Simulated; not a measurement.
Species: C₂H₉NSi₂ (charge 0, singlet). 
Geometry from a B3LYP-D3(BJ)/def2-TZVP optimisation:
SMILES: C=CN([SiH3])[SiH3]
```xyz
14

C      2.3752    -0.4160     0.2965
C      1.3715     0.4572     0.2010
N      0.0152     0.1590    -0.0027
Si    -0.4924    -1.5046    -0.1829
Si    -1.1722     1.4410    -0.0366
H      2.2390    -1.4880     0.2309
H      3.3830    -0.0592     0.4464
H      1.5875     1.5178     0.2798
H     -1.9598    -1.4491    -0.3660
H     -0.1655    -2.3026     1.0203
H      0.1460    -2.1338    -1.3606
H     -0.4342     2.7224     0.0108
H     -1.9823     1.3653    -1.2733
H     -2.0956     1.3571     1.1194
```

Basis-set convergence of Hartree-Fock and CCSD correlation energies (hartree) with the program. Correlated levels leave the core frozen unless marked. No spin-orbit coupling. Non-relativistic.

```json
[
 {"basis": "cc-pV(D+d)Z", "functions": "133", "E(HF)": "-713.31531", "E(corr, CCSD)": "-0.71287"},
 {"basis": "cc-pV(T+d)Z", "functions": "294", "E(HF)": "-713.38536", "E(corr, CCSD)": "-0.85057"},
 {"basis": "cc-pV(Q+d)Z", "functions": "563", "E(HF)": "-713.40232", "E(corr, CCSD)": "-0.89407"}
]
```

Extrapolating the two largest sets (X = 3 and 4) as X^-3: E(corr) = (64·(-0.89407) - 27·(-0.85057))/37 = -0.9258 Eh, an estimate of the basis-set limit. The largest set recovers 96.6 % of it, the smallest 77.0 %.
